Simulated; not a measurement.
Start from `CC1BN1` and change one atom or group to get `NCC1BN1`.

PBE0-D4/def2-TZVP geometries, multiplicity 1. Each molecule was computed in one conformer, which needn't be the lowest.

| property | `CC1BN1` |
| --- | --- |
| HOMO–LUMO gap (PBE/def2-TZVPP) / eV | 5.45 |
| HOMO energy (PBE/def2-TZVPP) / eV | -6.23 |
| HOMO–LUMO gap (ωB97M-V/def2-TZVPP) / eV | 11.77 |
| HOMO–LUMO gap (B3LYP/def2-TZVPP) / eV | 7.25 |
| HOMO energy (PBE0/def2-TZVPP) / eV | -7.50 |
| LUMO energy (PBE/def2-TZVPP) / eV | -0.78 |

Task: Give the same properties after the change, and the shifts. (Estimate.)

Result: Computed: 
| property | `NCC1BN1` | shift |
| --- | --- | --- |
| HOMO–LUMO gap (PBE/def2-TZVPP) / eV | 4.27 | -1.18 |
| HOMO energy (PBE/def2-TZVPP) / eV | -5.22 | 1.01 |
| HOMO–LUMO gap (ωB97M-V/def2-TZVPP) / eV | 10.85 | -0.92 |
| HOMO–LUMO gap (B3LYP/def2-TZVPP) / eV | 6.20 | -1.05 |
| HOMO energy (PBE0/def2-TZVPP) / eV | -6.65 | 0.85 |
| LUMO energy (PBE/def2-TZVPP) / eV | -0.95 | -0.17 |

With PBE0 the HOMO rises by 0.85 eV and the LUMO falls by 0.18 eV, so the gap narrows by about 1.03 eV. PBE moves the HOMO by 1.01 eV and ωB97M-V by 0.73 eV.

B3LYP here is the variant with VWN-RPA as its local correlation; programs differ in this.

Positive LUMOs are unbound, so they and the gaps depend on the basis.

Wall times of runs on species here (10 to 12 atoms): PBE0-D4/def2-TZVPP single point (2 runs), 1.9 to 2.8 s each on 2 to 4 threads; PBE0-D4/def2-TZVP vibrational analysis, 2.2 min on 2 threads. They ran on Arm Neoverse V1 or Arm Neoverse V2. The hosts were shared, and the program was a development build.
